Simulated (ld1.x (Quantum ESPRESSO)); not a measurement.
einsteinium: excitation energies, all-electron against TM semilocal

```json
{
 "Element": "Es (Z = 99)",
 "Generator": "ld1.x (Quantum ESPRESSO) 7.5",
 "Type": "norm-conserving Troullier–Martins (semilocal form)",
 "Functional": "LDA (PZ)",
 "Relativity": "scalar-relativistic",
 "Frozen core": "[Xe] 4f14 5d10",
 "Valence charge": "21",
 "Reference configuration": "5f11 6s2 6p6 6d0 7s2 7p0",
 "Partial waves": "6s (bound): rc 1.85 bohr; 6d (bound, empty): rc 4.20 bohr; 5f (bound): rc 1.55 bohr; 6p (bound): rc 1.45 bohr",
 "Local potential": "the p channel",
 "Core correction": "Bessel-smoothed model core inside 1.15 bohr"
}
```

Occupied shells without a wave of their own: 7s. They enter only through the test configuration that unscreens the potential, and ld1.x also counts them in the model core charge.

Energies are relative to the spin-unpolarised reference configuration 5f11 6s2 6p6 6d0 7s2 7p0; without spin polarisation the order of configurations can differ from experiment. Spin-polarised rows fill each open shell by Hund’s rule, majority spin first. Not all tests gave a result: 1 of 9 tests not solved or not reliable. Left out of the table: 5f11 6s2 6p6 6d0 7s0 7p1 (solver errors, printed error -4.8 eV).

ld1.x takes every shell without a wave as core, so the model core holds the 7s electrons as well and exchange and correlation see them twice. This cancels in the reference configuration, but the file is broken for other ones, and its errors say nothing about a proper core correction.

```csv
valence configuration,charge,ΔE all-electron (eV),error AE − PS (meV)
5f11 6s2 6p6 6d0 7s1 7p0,+1,6.936,-991
5f11 6s2 6p6 6d0 7s0 7p0,+2,19.681,-2846
5f10 6s2 6p6 6d0 7s0 7p0,+3,46.286,-4277
5f11 6s2 6p6 6d0 7s1.5 7p0,+0.5,2.773,-406
5f9 6s2 6p6 6d0 7s0 7p0,+4,88.533,-5866
5f10 6s2 6p6 6d1 7s1 7p0,+1,13.354,-1199
5f11 6s2 6p6 6d0 7s2 7p0 (spin-polarised),0,-1.139,+128
5f11 6s2 6p6 6d0 7s1 7p0 (spin-polarised),+1,5.547,-887
```

Levels in the configuration 5f10 6s2 6p6 6d1 7s1 7p0:

```
level  all-electron (eV)  pseudo (eV)
   5f            -15.862      -16.608
   6s            -69.176      -69.960
   6p            -34.545      -35.122
   6d             -7.949       -8.297
   7s            -10.644      -12.228
```

These tests converged, but a pseudo level misses the all-electron one widely, so the file describes the atom poorly there or has found another state: 5f11 6s2 6p6 6d0 7s0 7p0: empty 7s by 2.5 eV; 5f10 6s2 6p6 6d0 7s0 7p0: empty 7s by 3.4 eV; 5f9 6s2 6p6 6d0 7s0 7p0: empty 7p by 15.6 eV (a node warning on the way).

The potential misses its own reference levels by up to 0.6 eV.

Run time: the calculation behind this needed 3.8 s (wall time) on one thread (processor not recorded).
